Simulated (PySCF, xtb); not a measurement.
Al(H)(NCO)(OMe) (C₂H₄AlNO₂), SMILES C[O][AlH][N]=C=O.

GFN2-xTB in xtb 6.7.1 at its own geometry gives an orbital gap of 5.28 eV and a dipole moment of 3.11 D.

Coordinates come from a PBE-D3(BJ)/def2-SVP optimisation. The structure was generated by enumeration; whether it is a known compound was not checked. Other conformers were not sampled.

Q: What does r2SCAN/def2-TZVP (PySCF) give? (The exact figures need the calculation; the answer reports its results.)

A: gap 5.72 eV (levels -7.18 and -1.46 eV), dipole 1.66 D.
